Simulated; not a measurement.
Relaxation path of H6S2Si2 (intended: SMILES [SiH3][SiH](S)S) (every atom displaced at random, sigma 0.45 A). Calculation: PBE0/def2-TZVP, restricted.

```xyz
10

Si    -1.3083    -1.3758     0.0997
Si     1.0309     0.4732     1.0581
S      2.2541    -0.1326    -0.1503
S      0.5712     2.4972     0.3047
H     -0.3446    -2.2942     0.3767
H     -1.7209    -0.3222    -1.4887
H     -2.2225    -0.2855     0.4438
H      1.0254    -0.3685     2.1094
H      0.7065    -0.7007    -1.5061
H      0.0081     2.5089    -1.2473
```
Charge 0, spin multiplicity 1.

Energy above the end point at the optimiser's evaluations (trial steps that it rejected included):

```
evaluation | kcal/mol
        1 | ############################## 253.15
        2 | ################## 151.00
        3 | ####### 61.66
        4 | ### 23.77
        5 | # 6.78
        6 |  1.51
        7 |  0.64
        8 |  0.18
        9 |  0.04
       10 |  0.48
       11 |  0.01
       12 |  0.16
       13 |  0.00
       14 |  0.00
       15 |  0.00
       16 |  0.00
```

Distances along the way (Å):

| evaluation | Si1–Si2 | S3–H9 | Si1–H6 |
|---|---|---|---|
| 1 | 3.13 | 2.13 | 1.95 |
| 4 | 2.33 | 1.30 | 1.50 |
| 7 | 2.34 | 1.35 | 1.49 |
| 10 | 2.37 | 1.35 | 1.48 |
| 13 | 2.34 | 1.34 | 1.49 |
| 16 | 2.34 | 1.34 | 1.49 |

Outcome: the intended bonds are there; minimum (Cs).
